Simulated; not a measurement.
Reactions of `O[SiH](Cl)CF`.

Program: an electronic-structure code. Geometries: PBE0-D4/def2-TZVP. ΔE: electronic, gas phase. CBS: MP2 limit from def2 TZ/QZ plus the TZ coupled-cluster correction, frozen cores. This one scheme is used for every species. DFT in def2-TZVPP. For Ge outer-core shells are correlated without core-valence functions, which leaves a few kJ/mol of doubt a bond. Scalar relativity is left out up to krypton. One conformer a species, not always the lowest.

| reaction | ωB97X-V (kcal/mol) | CCSD/CBS(def2) (kcal/mol) | PBE0-D4 (kcal/mol) | B2PLYP (kcal/mol) |
| --- | --- | --- | --- | --- |
| `O[SiH](Cl)CF` + `O[SiH](O)O` → `O[SiH](Cl)[Si](O)(O)O` + `CF` | -0.4 | 0.4 | -2.5 | 0.5 |
| `O[SiH](Cl)CF` + CH₃OH → `CO[SiH](O)Cl` + `CF` | -31.4 | -32.5 | -30.2 | -32.7 |
| `O[SiH](Cl)CF` + HCl → `O[SiH](Cl)Cl` + `CF` | -28.3 | -29.0 | -28.6 | -29.2 |
| `O[SiH](Cl)CF` + `[NH2][GeH2][OH]` → `[OH][GeH2][NH][SiH](O)Cl` + `CF` | -26.4 | -27.3 | -26.3 | -26.8 |

Question: Give the CCSD(T)/CBS values in the same order. (Best estimate.)

Answer: the program gave: 0.0, -32.2, -28.8, -27.6 kcal/mol.

Largest T1 diagnostic: 0.012, for `O[SiH](Cl)[Si](O)(O)O`.

Wall-clock times of runs on species here: PBE0-D4/def2-TZVP vibrational analysis (5 runs), 1.5 to 90 s each. They ran on 2 threads of Arm Neoverse V1 (where recorded). Some shared hosts; development build.
